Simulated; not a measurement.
**Nudged elastic band run: BFH2Se**

Input:

```yaml
crystal:
  periodic: [false, false, false]
  atoms:
    - { symbol: F, position_ang: [-0.263548, -1.628286, 0.833895] }
    - { symbol: B, position_ang: [-0.270699, -0.53387, 0.094378] }
    - { symbol: Se, position_ang: [1.104464, 0.787625, 0.410164] }
    - { symbol: H, position_ang: [-1.123141, -0.390514, -0.74622] }
    - { symbol: H, position_ang: [0.602824, 1.691445, -0.633617] }
magnetization:
  spin_polarized: true
basis:
  gaussian: { orbitals: def2-SVP }
hamiltonian:
  xc: pbe0
neb:
  order_check: false
  images: 6
  f_tol: 0.03
  max_iterations: 60
  climbing: false
  final_atoms:
    - { symbol: F, position_ang: [0.57626955, -1.51148836, 1.41312877] }
    - { symbol: B, position_ang: [-0.35487326, -1.33508183, 0.51425411] }
    - { symbol: Se, position_ang: [-0.50879265, 0.29531594, -0.52079269] }
    - { symbol: H, position_ang: [-1.67998027, -0.19643776, -1.25931702] }
    - { symbol: H, position_ang: [2.01727664, 2.67409202, -0.18867317] }
  initial_path:
    images:
      - { positions_ang: [[-0.263548, -1.628286, 0.833895], [-0.270699, -0.53387, 0.094378], [1.104464, 0.787625, 0.410164], [-1.123141, -0.390514, -0.74622], [0.602824, 1.691445, -0.633617]] }
      - { positions_ang: [[-0.18037253, -1.59805138, 0.97090385], [-0.35043036, -0.5264896, 0.19095009], [0.97399113, 0.72260903, 0.0793062], [-1.04882241, -0.34981732, -0.91336907], [0.65553418, 1.67814927, -0.36919107]] }
      - { positions_ang: [[-0.09719707, -1.56781676, 1.1079127], [-0.43016173, -0.5191092, 0.28752217], [0.84351826, 0.65759306, -0.25155161], [-0.97450382, -0.30912064, -1.08051814], [0.70824436, 1.66485353, -0.10476513]] }
      - { positions_ang: [[-0.0140216, -1.53758214, 1.24492156], [-0.50989309, -0.5117288, 0.38409426], [0.71304538, 0.5925771, -0.58240941], [-0.90018524, -0.26842395, -1.2476672], [0.76095454, 1.6515578, 0.1596608]] }
      - { positions_ang: [[0.10595234, -1.52089677, 1.32766924], [-0.52191798, -0.62618763, 0.44407656], [0.48258015, 0.52224723, -0.71540323], [-0.9797337, -0.24069878, -1.32096678], [0.96301921, 1.79193594, 0.22322421]] }
      - { positions_ang: [[0.26272474, -1.51776063, 1.35615575], [-0.46623641, -0.8624857, 0.46746908], [0.15212255, 0.44660347, -0.65053305], [-1.21314923, -0.22594511, -1.30041686], [1.31443835, 2.08598797, 0.08592508]] }
      - { positions_ang: [[0.41949715, -1.5146245, 1.38464226], [-0.41055484, -1.09878376, 0.4908616], [-0.17833505, 0.3709597, -0.58566287], [-1.44656475, -0.21119144, -1.27986694], [1.66585749, 2.38004, -0.05137405]] }
      - { positions_ang: [[0.57626955, -1.51148836, 1.41312877], [-0.35487326, -1.33508183, 0.51425411], [-0.50879265, 0.29531594, -0.52079269], [-1.67998027, -0.19643776, -1.25931702], [2.01727664, 2.67409202, -0.18867317]] }
```

Run as:

```bash
$ dft run input.yaml --threads 2 --pin off --max-ram 3072MiB --backend cpu --events-out ev --progress --plain --runs-dir out
```

Output, in part (warnings, iteration lines, the closing report on the highest movable image, with atoms numbered from 0):

```
NEB end point (image 0): max|allowed force component| = 5.097e-3 eV/Å (the criterion of neb.relax_end_points is 1.000e-2)
NEB end point (image 7): max|allowed force component| = 8.170e-3 eV/Å (the criterion of neb.relax_end_points is 1.000e-2)
NEB iter   1: max|band force component| = 3.088e1 eV/Å  barrier→ = 7.9898 eV  barrier← = 3.4535 eV  Δτ_max = 0.2000 Å  (588 SCF iters)
NEB iter   2: max|band force component| = 6.539e0 eV/Å  barrier→ = 4.8006 eV  barrier← = 0.2642 eV  Δτ_max = 0.2000 Å  (308 SCF iters)
NEB iter   3: max|band force component| = 2.749e0 eV/Å  barrier→ = 4.7553 eV  barrier← = 0.2189 eV  Δτ_max = 0.1982 Å  (222 SCF iters)
NEB iter   4: max|band force component| = 2.711e0 eV/Å  barrier→ = 4.7651 eV  barrier← = 0.2287 eV  Δτ_max = 0.1939 Å  (207 SCF iters)
NEB iter   5: max|band force component| = 2.802e0 eV/Å  barrier→ = 4.7210 eV  barrier← = 0.1846 eV  Δτ_max = 0.1861 Å  (191 SCF iters)
NEB iter   6: max|band force component| = 1.697e0 eV/Å  barrier→ = 4.7261 eV  barrier← = 0.1898 eV  Δτ_max = 0.0594 Å  (196 SCF iters)
NEB iter   7: max|band force component| = 8.576e-1 eV/Å  barrier→ = 4.7201 eV  barrier← = 0.1837 eV  Δτ_max = 0.0691 Å  (190 SCF iters)
NEB iter   8: max|band force component| = 1.738e-1 eV/Å  barrier→ = 4.7201 eV  barrier← = 0.1837 eV  Δτ_max = 0.1204 Å  (200 SCF iters)
NEB iter   9: max|band force component| = 1.995e-1 eV/Å  barrier→ = 4.7069 eV  barrier← = 0.1705 eV  Δτ_max = 0.0603 Å  (190 SCF iters)
NEB iter  10: max|band force component| = 1.279e-1 eV/Å  barrier→ = 4.7006 eV  barrier← = 0.1643 eV  Δτ_max = 0.0604 Å  (187 SCF iters)
NEB iter  11: max|band force component| = 1.224e-1 eV/Å  barrier→ = 4.6909 eV  barrier← = 0.1545 eV  Δτ_max = 0.0603 Å  (186 SCF iters)
NEB iter  12: max|band force component| = 1.415e-1 eV/Å  barrier→ = 4.6775 eV  barrier← = 0.1412 eV  Δτ_max = 0.0302 Å  (180 SCF iters)
NEB iter  13: max|band force component| = 1.210e-1 eV/Å  barrier→ = 4.6694 eV  barrier← = 0.1330 eV  Δτ_max = 0.0603 Å  (180 SCF iters)
NEB iter  14: max|band force component| = 3.669e-1 eV/Å  barrier→ = 4.6585 eV  barrier← = 0.1222 eV  Δτ_max = 0.0302 Å  (194 SCF iters)
NEB iter  15: max|band force component| = 1.802e-1 eV/Å  barrier→ = 4.6475 eV  barrier← = 0.1111 eV  Δτ_max = 0.0603 Å  (197 SCF iters)
NEB iter  16: max|band force component| = 2.351e-1 eV/Å  barrier→ = 4.6328 eV  barrier← = 0.0964 eV  Δτ_max = 0.0603 Å  (208 SCF iters)
NEB iter  17: max|band force component| = 2.746e-1 eV/Å  barrier→ = 4.6168 eV  barrier← = 0.0805 eV  Δτ_max = 0.0603 Å  (268 SCF iters)
NEB iter  18: max|band force component| = 3.096e-1 eV/Å  barrier→ = 4.6005 eV  barrier← = 0.0641 eV  Δτ_max = 0.1203 Å  (207 SCF iters)
NEB iter  19: max|band force component| = 3.294e-1 eV/Å  barrier→ = 4.5735 eV  barrier← = 0.0371 eV  Δτ_max = 0.1207 Å  (200 SCF iters)
NEB iter  20: max|band force component| = 9.681e-1 eV/Å  barrier→ = 4.6533 eV  barrier← = 0.1170 eV  Δτ_max = 0.0604 Å  (203 SCF iters)
NEB iter  21: max|band force component| = 2.812e-1 eV/Å  barrier→ = 4.7161 eV  barrier← = 0.1798 eV  Δτ_max = 0.1198 Å  (202 SCF iters)
NEB iter  22: max|band force component| = 2.570e-1 eV/Å  barrier→ = 4.9280 eV  barrier← = 0.3917 eV  Δτ_max = 0.1065 Å  (200 SCF iters)
NEB iter  23: max|band force component| = 6.693e-1 eV/Å  barrier→ = 5.0447 eV  barrier← = 0.5083 eV  Δτ_max = 0.0537 Å  (198 SCF iters)
NEB iter  24: max|band force component| = 3.977e-1 eV/Å  barrier→ = 4.9385 eV  barrier← = 0.4022 eV  Δτ_max = 0.0538 Å  (188 SCF iters)
NEB iter  25: max|band force component| = 3.190e-1 eV/Å  barrier→ = 4.8643 eV  barrier← = 0.3280 eV  Δτ_max = 0.0879 Å  (202 SCF iters)
NEB iter  26: max|band force component| = 3.813e-1 eV/Å  barrier→ = 4.7626 eV  barrier← = 0.2263 eV  Δτ_max = 0.0274 Å  (185 SCF iters)
NEB iter  27: max|band force component| = 2.238e-1 eV/Å  barrier→ = 4.7422 eV  barrier← = 0.2059 eV  Δτ_max = 0.0425 Å  (196 SCF iters)
NEB iter  28: max|band force component| = 2.218e-1 eV/Å  barrier→ = 4.7108 eV  barrier← = 0.1745 eV  Δτ_max = 0.0437 Å  (186 SCF iters)
NEB iter  29: max|band force component| = 2.209e-1 eV/Å  barrier→ = 4.7460 eV  barrier← = 0.2096 eV  Δτ_max = 0.0204 Å  (196 SCF iters)
NEB iter  30: max|band force component| = 1.495e-1 eV/Å  barrier→ = 4.7670 eV  barrier← = 0.2306 eV  Δτ_max = 0.0219 Å  (176 SCF iters)
NEB iter  31: max|band force component| = 2.010e-1 eV/Å  barrier→ = 4.7516 eV  barrier← = 0.2153 eV  Δτ_max = 0.0219 Å  (163 SCF iters)
NEB iter  32: max|band force component| = 1.694e-1 eV/Å  barrier→ = 4.7802 eV  barrier← = 0.2438 eV  Δτ_max = 0.0439 Å  (185 SCF iters)
NEB iter  33: max|band force component| = 3.487e-1 eV/Å  barrier→ = 4.6588 eV  barrier← = 0.1224 eV  Δτ_max = 0.0696 Å  (195 SCF iters)
NEB iter  34: max|band force component| = 1.559e-1 eV/Å  barrier→ = 4.8879 eV  barrier← = 0.3515 eV  Δτ_max = 0.0057 Å  (198 SCF iters)
NEB iter  35: max|band force component| = 6.586e-2 eV/Å  barrier→ = 4.8852 eV  barrier← = 0.3488 eV  Δτ_max = 0.0854 Å  (154 SCF iters)
NEB iter  36: max|band force component| = 2.014e-1 eV/Å  barrier→ = 4.8619 eV  barrier← = 0.3255 eV  Δτ_max = 0.0429 Å  (182 SCF iters)
NEB iter  37: max|band force component| = 1.769e-1 eV/Å  barrier→ = 4.8061 eV  barrier← = 0.2697 eV  Δτ_max = 0.0853 Å  (194 SCF iters)
NEB iter  38: max|band force component| = 2.881e-1 eV/Å  barrier→ = 4.8236 eV  barrier← = 0.2873 eV  Δτ_max = 0.0365 Å  (191 SCF iters)
NEB iter  39: max|band force component| = 1.319e-1 eV/Å  barrier→ = 4.8542 eV  barrier← = 0.3179 eV  Δτ_max = 0.0355 Å  (184 SCF iters)
NEB iter  40: max|band force component| = 2.106e-1 eV/Å  barrier→ = 4.9095 eV  barrier← = 0.3731 eV  Δτ_max = 0.0178 Å  (185 SCF iters)
NEB iter  41: max|band force component| = 1.285e-1 eV/Å  barrier→ = 4.9249 eV  barrier← = 0.3886 eV  Δτ_max = 0.0178 Å  (177 SCF iters)
NEB iter  42: max|band force component| = 7.054e-2 eV/Å  barrier→ = 4.9048 eV  barrier← = 0.3685 eV  Δτ_max = 0.0355 Å  (171 SCF iters)
NEB iter  43: max|band force component| = 6.295e-2 eV/Å  barrier→ = 4.8448 eV  barrier← = 0.3084 eV  Δτ_max = 0.0356 Å  (173 SCF iters)
NEB iter  44: max|band force component| = 1.026e-1 eV/Å  barrier→ = 4.8364 eV  barrier← = 0.3000 eV  Δτ_max = 0.0177 Å  (169 SCF iters)
NEB iter  45: max|band force component| = 1.695e-1 eV/Å  barrier→ = 4.7988 eV  barrier← = 0.2624 eV  Δτ_max = 0.0178 Å  (172 SCF iters)
NEB iter  46: max|band force component| = 2.411e-1 eV/Å  barrier→ = 4.7516 eV  barrier← = 0.2153 eV  Δτ_max = 0.0177 Å  (177 SCF iters)
NEB iter  47: max|band force component| = 2.034e-1 eV/Å  barrier→ = 4.7722 eV  barrier← = 0.2358 eV  Δτ_max = 0.0357 Å  (169 SCF iters)
NEB iter  48: max|band force component| = 6.503e-2 eV/Å  barrier→ = 4.9175 eV  barrier← = 0.3812 eV  Δτ_max = 0.0144 Å  (194 SCF iters)
NEB iter  49: max|band force component| = 5.982e-2 eV/Å  barrier→ = 4.9405 eV  barrier← = 0.4042 eV  Δτ_max = 0.0714 Å  (164 SCF iters)
NEB iter  50: max|band force component| = 1.091e-1 eV/Å  barrier→ = 4.8799 eV  barrier← = 0.3436 eV  Δτ_max = 0.0207 Å  (186 SCF iters)
NEB iter  51: max|band force component| = 2.173e-1 eV/Å  barrier→ = 4.8887 eV  barrier← = 0.3523 eV  Δτ_max = 0.0341 Å  (168 SCF iters)
NEB iter  52: max|band force component| = 1.881e-1 eV/Å  barrier→ = 4.8370 eV  barrier← = 0.3007 eV  Δτ_max = 0.0344 Å  (180 SCF iters)
NEB iter  53: max|band force component| = 1.643e-1 eV/Å  barrier→ = 4.7958 eV  barrier← = 0.2595 eV  Δτ_max = 0.0714 Å  (178 SCF iters)
NEB iter  54: max|band force component| = 1.569e-1 eV/Å  barrier→ = 4.7875 eV  barrier← = 0.2511 eV  Δτ_max = 0.0713 Å  (179 SCF iters)
NEB iter  55: max|band force component| = 1.743e-1 eV/Å  barrier→ = 4.7757 eV  barrier← = 0.2393 eV  Δτ_max = 0.0353 Å  (179 SCF iters)
NEB iter  56: max|band force component| = 4.420e-2 eV/Å  barrier→ = 4.7881 eV  barrier← = 0.2518 eV  Δτ_max = 0.0650 Å  (180 SCF iters)
NEB iter  57: max|band force component| = 8.906e-2 eV/Å  barrier→ = 4.8255 eV  barrier← = 0.2892 eV  Δτ_max = 0.0304 Å  (189 SCF iters)
NEB iter  58: max|band force component| = 3.396e-2 eV/Å  barrier→ = 4.8720 eV  barrier← = 0.3356 eV  Δτ_max = 0.0065 Å  (172 SCF iters)
NEB iter  59: max|band force component| = 2.740e-2 eV/Å  barrier→ = 4.8874 eV  barrier← = 0.3510 eV  Δτ_max = 0.0000 Å  (469 SCF iters)
Total energy: -68750.46267882 eV, -2526.5329027094 hartree
Atom 0 at     0.161421    -1.196903     1.485620 Å, force    -0.352266    -0.464844    -0.094910 eV/Å
Atom 1 at    -0.316670    -0.861823     0.322426 Å, force     0.195171     0.528341    -0.245267 eV/Å
Atom 2 at     0.068080     0.687242    -0.655239 Å, force     0.901416     0.855951     0.683008 eV/Å
Atom 3 at    -1.129031    -0.346397    -1.591380 Å, force     0.337522    -0.135830     0.706701 eV/Å
Atom 4 at     1.266100     1.644280     0.397174 Å, force    -1.081843    -0.783617    -1.049532 eV/Å
Dipole moment:    -0.057879    -0.059220    -0.034112 e Å
```

The forces met the threshold. The profile has 2 maxima (images 1, 4) with wells between them (image 2): this band takes more than one step, which may be the mechanism or a detour left from its start path. Neighbouring images differ by up to 4.3 eV, so the band resolves the path poorly. No image climbed, so the highest image needn't sit at the top of the path.

Final band (atoms are numbered from 1 in the order of the input):

```
image  path coordinate (Å)  energy (eV)  B2–H4 (Å)  Se3–H5 (Å)  Se3–H4 (Å)
    0                 0.00         0.00       1.21        1.47        2.77
    1                 0.99         0.45       1.21        1.47        2.84
    2                 1.98         0.37       1.21        1.48        2.85
    3                 2.97         0.57       1.28        1.48        2.32
    4                 3.97         4.89       2.14        1.86        1.84
    5                 4.96         4.54       2.49        3.13        1.47
    6                 5.95         4.54       2.49        4.19        1.47
    7                 6.95         4.54       2.49        3.49        1.47
```

Time of the run: 8.3 min on 2 threads of Arm Neoverse V2, with other jobs on the host, peak memory 0.2 GiB.
